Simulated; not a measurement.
**Abstraction of Cl: C3H5Cl + SnH2Cl → C3H5 + SnH2Cl2**

Gas-phase species: C3H5Cl `C=C(C)Cl`, singlet; SnH2Cl `[Cl][SnH2]`, doublet; C3H5 `C=[C]C`, doublet; SnH2Cl2 `[Cl][SnH2][Cl]`, singlet. A radical takes Cl: the energy is the difference in strength between the C–Cl bond broken and the Sn–Cl bond made.

Shapes, held fixed at every level: PBE0-D4/def2-TZVP. Programs: an electronic-structure code. The zero-point and thermal change to 298 K, harmonic and unscaled (PBE0-D4/def2-TZVP), is -4.5 kJ/mol.

Question: Estimate ΔH(298 K) of this reaction.

Answer: B2PLYP/def2-TZVPP gives ΔH(298 K) = +9.2 kJ/mol; the levels span -41.4 to +39.8. They disagree on the sign: 5 of 8 are positive. The median of the levels is +7.4. No measured value is set beside it here. Spin contamination: C3H5 (⟨S²⟩ up to 0.91). Open shells run unrestricted. For atoms past krypton def2 sets carry core potentials with scalar relativity. Outer-core shells of Sn are correlated, in sets that cover them unevenly. Core time is wall time times threads, on shared x86 and Arm servers, and rough.

```tsv
level	kind	ΔH(298 K) (kJ/mol)	core time (sum over the molecules)
HF/def2-SVP	Hartree–Fock	-41.4	–
SPW92/def2-TZVPP	LDA	+39.8	7.4 s
B3LYP-D4/def2-TZVPP	global hybrid	+10.3	23 s
BHLYP-D4/def2-TZVPP	global hybrid	-2.9	18 s
PBE0-D4/def2-TZVPP	global hybrid	+11.5	16 s
r2SCAN0-D4/def2-TZVPP	global hybrid	-0.3	28 s
wB97X-V/def2-TZVPP	range-separated hybrid	+5.6	45 s
B2PLYP/def2-TZVPP	double hybrid	+9.2	28 s
```

Cost: 36 timed runs behind this (inputs of 4 to 9 atoms) took 0.5 to 58 s of wall time each (median 2.4 s), on 2 to 4 threads of Arm Neoverse V2 (where recorded). Among them: PBE0-D4/def2-TZVPP single point (4 runs), 1 to 2.4 s each; PBE0-D4/def2-TZVP vibrational analysis (4 runs), 9.5 to 58 s each. Each time covers all that its run computed. Some hosts were shared with other jobs. The program was a development build.
